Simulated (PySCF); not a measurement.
Constitutional and geometric isomers with formula C3H4Cl2. All species are isolated molecules in the gas phase. Strings in code marks are SMILES.

The S1 excitation (TDA) from two functionals at the same geometries (B3LYP-D3(BJ)/def2-TZVP), both in PySCF: PBE-D3(BJ)/def2-TZVP and M06-2X/def2-TZVP. Excitations are Tamm–Dancoff values on a coarser integration grid. The basis has no diffuse functions, so Rydberg states are missing or too high.

```csv
species,M06-2X/def2-TZVP (eV)
`C/C(Cl)=C\Cl`,5.90
`C1CC1(Cl)Cl`,6.51
`CC=C(Cl)Cl`,6.19
```

Task: What does PBE-D3(BJ)/def2-TZVP give for each?

Result: 
- `C/C(Cl)=C\Cl`: 5.31
- `C1CC1(Cl)Cl`: 5.80
- `CC=C(Cl)Cl`: 5.39
Over these rows, drawn at random from the members with no instability flagged (it was tested for open shells, ions and some series alone), PBE minus M06-2X: mean -0.70 eV, from -0.81 eV to -0.59 eV.
